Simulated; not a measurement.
`CN(C)N[SiH3]` + `CS[Si]O` → `CS[Si]O[SiH3]` + `CN(C)N`  (ligand exchange at the Si–N bond)

Program: an electronic-structure code. Geometries: PBE0-D4/def2-TZVP. ΔE: electronic, gas phase. CCSD(T)/CBS adds triple-zeta CCSD(T) − MP2 to the extrapolated MP2 energy (def2 sets, frozen cores). This one scheme is used for every species. DFT in def2-TZVPP. One conformer a species, not always the lowest.

```csv
level,ΔE (kJ/mol),difference from CCSD(T)/CBS
r2SCAN-D4,-46.5,0.7
PBE0-D4,-42.6,4.6
B2PLYP,-49.4,-2.2
PBE,-41.1,6.1
r2SCAN,-46.6,0.6
HF/def2-QZVPP,-58.7,-11.5
MP2/def2-QZVPP,-45.5,1.7
SCS-MP2/def2-QZVPP,-48.8,-1.6
MP2/CBS(def2),-44.6,2.6
CCSD/CBS(def2),-48.1,-0.9
CCSD(T)/CBS,-47.2,0
```

Largest T1 diagnostic among the species: 0.014.

In def2-TZVPP, CCSD(T) changes the Hartree–Fock value by +9.1 kJ/mol (the triples alone add +0.9 kJ/mol) and MP2 changes it by +11.7 kJ/mol.

CCSD(T)/CBS has its own doubt, a few kJ/mol and more with outer-core shells, so smaller differences from it don't rank the levels.

Wall-clock times of runs on species here (8 to 15 atoms): PBE0-D4/def2-TZVPP single point (4 runs), 2.6 to 4 s each on 2 to 4 threads; PBE0-D4/def2-TZVP vibrational analysis, 2.1 min on 4 threads. They ran on various AMD EPYC, Arm Neoverse and Intel Xeon processors. The hosts were shared, and the program was a development build.
